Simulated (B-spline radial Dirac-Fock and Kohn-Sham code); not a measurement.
Core and valence levels of Th⁵⁷⁺

System: Th⁵⁷⁺, 1s2 2s2 2p6 3s2 3p6 3d10 4s2 4p3; nuclear rms radius 5.7848 fm (A = 232).

Model: multi-electron Dirac-Fock with separately optimised hole states, Breit and Lamb-shift corrections added in first order. Program: a radial atomic solver. No correlation. Energies are counted from the vacuum level. Subshells whose hole state is unreliable or did not converge are left out.

All terms are in eV, carry their sign (relaxation lowers the binding energy) and add up to the binding energy; ⟨r⟩ is the mean radius of the orbital in the initial state.

```
subshell  −ε (Koopmans)  relaxation    Gaunt  retardation  self-energy  vacuum polarisation  binding energy  ⟨r⟩ (bohr)
      1s       113745.3      -61.38  -492.99        47.34      -312.47                75.54        113001.4       0.014
      2s        23905.2      -23.13   -60.68         4.78       -50.50                11.71         23787.4       0.058
   2p3/2        19687.1      -23.20   -65.16        15.11        -4.63                -0.36         19608.8       0.057
      3s         8357.6       -4.64   -13.56         1.20       -12.30                 2.82          8331.2       0.149
   3p3/2         7186.6       -4.35   -14.05         3.39        -1.31                -0.11          7170.2       0.157
   3d3/2         6665.4       -6.04   -10.38         1.08         0.75                -0.13          6650.6       0.135
   3d5/2         6494.3       -5.50    -7.59         1.17         0.31                -0.12          6482.6       0.140
      4s         4025.2       -0.53    -4.71         0.52        -4.12                 0.95          4017.3       0.298
      4p         3692.6       -0.52    -5.61         1.10        -0.45                 0.01          3687.1       0.316
```

For the deepest level, K (1s), the Breit terms make up -0.394 % of the binding energy, QED -0.210 % and orbital relaxation -0.054 %.

Spin-orbit splittings: 3d 168.0 eV.

Going to the tabulated ground configuration of the next ion removes an electron from N2,3 (4p), computed at 3687.1 eV. NIST lists 3593 ± 6 eV as the ionisation energy of this species (theoretical), -94.14 eV from the computed value. Where a p, d or f shell is open in either ion the computed value averages over both j values and all terms, while the table refers to the lowest levels; that difference holds spin-orbit splitting (largest in heavy or highly charged ions), term energies where several electrons share open shells, and correlation, and it can reach 10 % or more.
